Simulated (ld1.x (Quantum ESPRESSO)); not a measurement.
# Building the RRKJ potential for selenium (LDA (PZ), scalar-relativistic).

selenium (Se), norm-conserving RRKJ (Kleinman–Bylander form), made with ld1.x (Quantum ESPRESSO) 7.5 (LDA (PZ), scalar-relativistic). Core [Ar] 3d10, reference 4s2 4p4. Waves: 4p (bound): rc 1.45 bohr; 4d channel at 0.4 Ry: rc 1.20 bohr; 4s (bound): rc 1.55 bohr. Local part: the s channel. Core correction: none. rho0 = 0.01.

Task: Does this generation succeed?

Result: No. ld1.x (Quantum ESPRESSO) 7.5 stopped with "compute_chi: n is too large": the Bessel-function wave could not be built (negative determinant in compute_phi), and the routine for χ then failed on it.

Time and hardware: the calculation behind this lasted 0.08 s of wall time on one thread (processor not recorded).
